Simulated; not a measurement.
All-electron atom: Te V in [Ar] 3d10 4s2 4p5.75 4d10 5s2 5d0.25 (fractional occupations, a model configuration).

Calculated with a radial shooting solver on a logarithmic mesh with Libxc functionals: scalar-relativistic Kohn-Sham, PBE, spin-polarised, spherical densities, finite nucleus; open shells are filled with parallel spins first (spin-orbit coupling, left out, can overturn this in heavy ions); Fermi nuclear charge, rms radius 4.7423 fm.

Energy parts (hartree):
| part | energy |
|---|---|
| total | -6789.71118 |
| kinetic | 7113.74441 |
| electron-nucleus | -16342.44459 |
| Hartree | 2613.05761 |
| exchange-correlation | -174.06862 |

Orbitals (lengths in bohr, moments of r in powers of bohr; r(max) is where P^2 peaks; r(90%) holds 90 % of the orbital's charge):
orbital,occ.,eigenvalue (hartree),<r^2>,r(90%),r(max)
1s up,1,-1164.054,0.001048,0.0500,0.01794
1s down,1,-1164.051,0.001048,0.0500,0.01794
2s up,1,-179.9920,0.01694,0.185,0.1014
2s down,1,-179.9899,0.01694,0.185,0.1014
2p up,3,-161.7660,0.01339,0.170,0.08123
2p down,3,-161.7630,0.01339,0.170,0.08123
3s up,1,-37.21250,0.1186,0.473,0.2926
3s down,1,-37.20965,0.1186,0.473,0.2926
3p up,3,-31.28645,0.1189,0.481,0.2862
3p down,3,-31.28320,0.1189,0.480,0.2862
3d up,5,-22.32487,0.1043,0.466,0.2378
3d down,5,-22.32147,0.1043,0.466,0.2378
4s up,1,-7.75013,0.6569,1.10,0.7003
4s down,1,-7.73777,0.6573,1.10,0.7003
4p up,3,-5.90728,0.7608,1.20,0.7368
4p down,2.75,-5.89555,0.7614,1.20,0.7369
4d up,5,-3.21181,1.060,1.45,0.8067
4d down,5,-3.20167,1.061,1.45,0.8071
5s up,1,-2.00685,3.834,2.64,1.688
5s down,1,-1.99812,3.824,2.64,1.686
5d up,0.25,-0.99112,8.802,4.05,2.515
5d down,0,-0.97742,8.650,4.00,2.513

The highest occupied level is 5d up at -26.970 eV. Summed over all electrons, <r^2> = 28.26 bohr^2, which gives a Langevin (diamagnetic) susceptibility term of -22.4 x 10^-6 cm^3/mol. The spin density at the nucleus is -0.3821 e/bohr^3 (1s -0.3330, 2s 0.0512, 3s 0.1255, 4s 0.1853, 5s -0.4111).

The run behind this needed 0.21 s (wall time) on one thread (processor not recorded).
